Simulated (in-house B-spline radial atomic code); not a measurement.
Orbital energies and mean radii along the 40-electron series, configuration 1s2 2s2 2p6 3s2 3p6 3d10 4s2 4p6 4d3/2(4). The effective charge is n√(-2ε), a non-relativistic measure. Computed with a B-spline radial code for spherical atoms: Dirac-Hartree-Fock, jj configuration that fills j = l - 1/2 first, finite nuclei.

For ions that NIST doesn't list, the configuration is carried over from the isoelectronic series.

```tsv
ion	Z	energy of 4p1/2 (Eh)	mean radius of 4p1/2 (bohr)	energy of 3p1/2 (Eh)	mean radius of 3p1/2 (bohr)	energy of 4d3/2 (Eh)	mean radius of 4d3/2 (bohr)	energy of 4p3/2 (Eh)	mean radius of 4p3/2 (bohr)	effective charge of 4p1/2
Cm56+	96	-153.13	0.27176	-330.55	0.1277	-129.32	0.28578	-138.45	0.29881	70.001
Bk57+	97	?	?	?	?	?	?	?	?	?
Cf58+	98	-163.7	0.26279	-352.39	0.1235	-137.86	0.27737	-147.3	0.29045	72.378
Es59+	99	?	?	?	?	?	?	?	?	?
Fm60+	100	-174.75	0.25421	-375.27	0.11944	-146.68	0.2694	-156.43	0.28252	74.78
Md61+	101	-180.45	0.25006	-387.11	0.11747	-151.2	0.26557	-161.11	0.2787	75.99
No62+	102	-186.28	0.24599	-399.23	0.11552	-155.79	0.26184	-165.85	0.27497	77.208
Lr63+	103	?	?	?	?	?	?	?	?	?
Rf64+	104	-198.33	0.23809	-424.35	0.11173	-165.18	0.25467	-175.56	0.26778	79.665
Db65+	105	-204.55	0.23426	-437.37	0.10988	-169.98	0.25121	-180.52	0.26432	80.906
Sg66+	106	-210.92	0.23049	-450.71	0.10805	-174.85	0.24784	-185.56	0.26093	82.154
Bh67+	107	-217.42	0.2268	-464.37	0.10625	-179.8	0.24455	-190.67	0.25762	83.412
Hs68+	108	-224.07	0.22316	-478.38	0.10448	-184.82	0.24134	-195.85	0.25439	84.678
Mt69+	109	-230.87	0.2196	-492.73	0.10272	-189.91	0.23821	-201.11	0.25123	85.953
Ds70+	110	-237.83	0.21609	-507.45	0.101	-195.08	0.23514	-206.43	0.24814	87.239
Rg71+	111	-244.95	0.21263	-522.56	0.099287	-200.31	0.23215	-211.84	0.24512	88.535
Cn72+	112	-252.23	0.20923	-538.06	0.0976	-205.63	0.22922	-217.31	0.24216	89.841
```

Q: Fill in the row of Bk57+.

A: energy of 4p1/2 (Eh): -158.36; mean radius of 4p1/2 (bohr): 0.26722; energy of 3p1/2 (Eh): -341.34; mean radius of 3p1/2 (bohr): 0.12558; energy of 4d3/2 (Eh): -133.56; mean radius of 4d3/2 (bohr): 0.28152; energy of 4p3/2 (Eh): -142.84; mean radius of 4p3/2 (bohr): 0.29458; effective charge of 4p1/2: 71.186.

Q: Fill in the row of Es59+.

A: energy of 4p1/2 (Eh): -169.17; mean radius of 4p1/2 (bohr): 0.25845; energy of 3p1/2 (Eh): -363.7; mean radius of 3p1/2 (bohr): 0.12145; energy of 4d3/2 (Eh): -142.24; mean radius of 4d3/2 (bohr): 0.27333; energy of 4p3/2 (Eh): -151.83; mean radius of 4p3/2 (bohr): 0.28644; effective charge of 4p1/2: 73.576.

Q: Fill in the row of Lr63+.

A: energy of 4p1/2 (Eh): -192.24; mean radius of 4p1/2 (bohr): 0.242; energy of 3p1/2 (Eh): -411.64; mean radius of 3p1/2 (bohr): 0.11361; energy of 4d3/2 (Eh): -160.45; mean radius of 4d3/2 (bohr): 0.25821; energy of 4p3/2 (Eh): -170.67; mean radius of 4p3/2 (bohr): 0.27133; effective charge of 4p1/2: 78.433.

Q: How does the screening of 4p1/2 change?

A: Z less the effective charge goes from 26.00 at Z = 96 to 22.16 at Z = 112.

Timing: 17 timed runs behind this took 0.32 to 0.53 s of wall time each (median 0.48 s), on one thread (processor not recorded).
